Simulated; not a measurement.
Values are calculated unless marked as measured or tabulated.
Isoelectronic series with 85 electrons, all held in the configuration [Hg] 6p5, which need not be the ground one along the series. Level of theory: scalar-relativistic Kohn-Sham, r2SCAN, spin-unpolarised, spherical densities, finite nucleus; meta-GGA in the generalised Kohn-Sham scheme; Fermi nuclear charge, rms radius of each element as measured or else 0.836 A^(1/3) + 0.57 fm (a radial shooting solver on a logarithmic mesh with Libxc functionals). Total energies (hartree) and orbital eigenvalues (eV):

ion    E (hartree)         6p         6s
At     -22862.6615    -6.9326   -19.9594
Fr2+   -24250.3454   -27.1821   -44.5860
Ac4+   -25691.5659   -52.9089   -74.9906
Pa6+   -27186.9056   -83.2382  -110.3317
Np8+   -28737.8057  -117.7818  -150.2795
Am10+  -30345.1369  -156.3234  -194.6732
Bk12+  -32012.7189  -198.7273  -243.4606
Es14+  -33740.2013  -244.9071  -296.6041
Md16+  -35530.2578  -294.8037  -354.1245
Lr18+  -37384.9815  -348.3784  -416.0623
Db20+  -39307.5086  -405.6055  -482.4911
Bh22+  -41300.1359  -466.4710  -553.4913
Mt24+  -43365.1418  -530.9693  -629.1561
Rg26+  -45506.6386  -599.0997  -709.6202
Mc30+  -50033.8291  -746.2831  -885.5325
Ts32+  -52427.9434  -825.3598  -981.3247

Cost: 16 timed runs behind this took 0.13 to 0.16 s of wall time each (median 0.14 s), on one thread (processor not recorded).
